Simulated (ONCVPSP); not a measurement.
# How hard is this uranium ONCV potential?

```
Element                 : U
Generator               : ONCVPSP 4.0.1
Type                    : optimised norm-conserving Vanderbilt (ONCV)
Functional              : PBE
Relativity              : fully relativistic
Frozen core             : [Xe] 4f14 5d10
Valence charge          : 14
Reference configuration : 5f3 6s2 6p6 6d1 7s2
Partial waves           : 6s+7s: rc 2.55 bohr, ncon 5, nbas 8, qcut 5.7 1/bohr, 2 projectors; 6p: rc 2.00 bohr, ncon 3, nbas 7, qcut 3.8 1/bohr, 2 projectors, debl 0.8 Ha; 6d: rc 4.00 bohr, ncon 4, nbas 9, qcut 4.6 1/bohr, 3 projectors, debl 3.3 Ha; 5f: rc 1.75 bohr, ncon 4, nbas 9, qcut 10.8 1/bohr, 3 projectors, debl 0.6 Ha
Local potential         : polynomial inside 1.65 bohr (lpopt 5, dvloc0 0 Ha)
Core correction         : Teter function, fcfact 4, rcfact 1.35
```

Open shells are filled in proportion to 2j + 1.

Question: For each optimised wave give the share of its norm inside rc, the residual kinetic energy above qcut (Ha) and the cutoffs (Ha) for errors of 10, 1, 0.1 and 0.01 mHa per electron.

Answer:

```json
{"wave": "6s", "norm inside rc": "0.975", "residual KE": "2.1e-06", "10 mHa": "8.8", "1 mHa": "11.4", "0.1 mHa": "13.4", "0.01 mHa": "15.1"}
{"wave": "7s", "norm inside rc": "0.105", "residual KE": "1.5e-06", "10 mHa": "7.1", "1 mHa": "10.4", "0.1 mHa": "12.9", "0.01 mHa": "14.8"}
{"wave": "6p j=3/2", "norm inside rc": "0.616", "residual KE": "3.2e-03", "10 mHa": "3.7", "1 mHa": "21.5", "0.1 mHa": "50.2", "0.01 mHa": "96.8"}
{"wave": "p projector 2 j=3/2", "norm inside rc": "0.059", "residual KE": "7.6e-04", "10 mHa": "2.6", "1 mHa": "6.6", "0.1 mHa": "16.5", "0.01 mHa": "54.1"}
{"wave": "6p j=1/2", "norm inside rc": "0.768", "residual KE": "1.2e-03", "10 mHa": "4.2", "1 mHa": "9.3", "0.1 mHa": "42.8", "0.01 mHa": "91.6"}
{"wave": "p projector 2 j=1/2", "norm inside rc": "0.050", "residual KE": "3.9e-04", "10 mHa": "3.4", "1 mHa": "5.2", "0.1 mHa": "14.3", "0.01 mHa": "37.2"}
{"wave": "6d j=5/2", "norm inside rc": "0.725", "residual KE": "3.5e-10", "10 mHa": "3.3", "1 mHa": "4.7", "0.1 mHa": "6.0", "0.01 mHa": "7.1"}
{"wave": "d projector 2 j=5/2", "norm inside rc": "0.197", "residual KE": "5.9e-07", "10 mHa": "5.8", "1 mHa": "8.1", "0.1 mHa": "8.9", "0.01 mHa": "9.7"}
{"wave": "d projector 3 j=5/2", "norm inside rc": "0.163", "residual KE": "1.8e-03", "10 mHa": "9.3", "1 mHa": "12.1", "0.1 mHa": "18.0", "0.01 mHa": "26.8"}
{"wave": "6d j=3/2", "norm inside rc": "0.778", "residual KE": "4.7e-10", "10 mHa": "3.6", "1 mHa": "5.0", "0.1 mHa": "6.3", "0.01 mHa": "7.4"}
{"wave": "d projector 2 j=3/2", "norm inside rc": "0.201", "residual KE": "7.3e-07", "10 mHa": "6.0", "1 mHa": "8.2", "0.1 mHa": "9.0", "0.01 mHa": "9.8"}
{"wave": "d projector 3 j=3/2", "norm inside rc": "0.165", "residual KE": "1.6e-03", "10 mHa": "9.3", "1 mHa": "11.9", "0.1 mHa": "18.0", "0.01 mHa": "26.6"}
{"wave": "5f j=7/2", "norm inside rc": "0.709", "residual KE": "1.6e-07", "10 mHa": "33.5", "1 mHa": "40.5", "0.1 mHa": "46.1", "0.01 mHa": "50.6"}
{"wave": "f projector 2 j=7/2", "norm inside rc": "0.080", "residual KE": "1.9e-08", "10 mHa": "28.1", "1 mHa": "36.5", "0.1 mHa": "43.1", "0.01 mHa": "48.5"}
{"wave": "f projector 3 j=7/2", "norm inside rc": "0.066", "residual KE": "5.3e-08", "10 mHa": "29.4", "1 mHa": "37.8", "0.1 mHa": "44.6", "0.01 mHa": "50.0"}
{"wave": "5f j=5/2", "norm inside rc": "0.734", "residual KE": "9.3e-08", "10 mHa": "33.9", "1 mHa": "40.9", "0.1 mHa": "46.3", "0.01 mHa": "50.8"}
{"wave": "f projector 2 j=5/2", "norm inside rc": "0.074", "residual KE": "2.1e-08", "10 mHa": "28.3", "1 mHa": "36.6", "0.1 mHa": "43.3", "0.01 mHa": "48.7"}
{"wave": "f projector 3 j=5/2", "norm inside rc": "0.064", "residual KE": "6.0e-08", "10 mHa": "29.7", "1 mHa": "38.1", "0.1 mHa": "44.9", "0.01 mHa": "50.2"}
```

The occupied waves need 41 Ha and 50 Ha for 1 and 0.1 mHa. Note: no bound ghost flagged; GHOST(+) flagged for s at 26.4 eV, p3/2 at 91.6 eV, p1/2 at 121.1 eV, d5/2 at 220.1 eV. 1 of 4 tests not solved or not reliable.

Cost: the ONCVPSP run behind this took 14 s on one thread (processor not recorded).
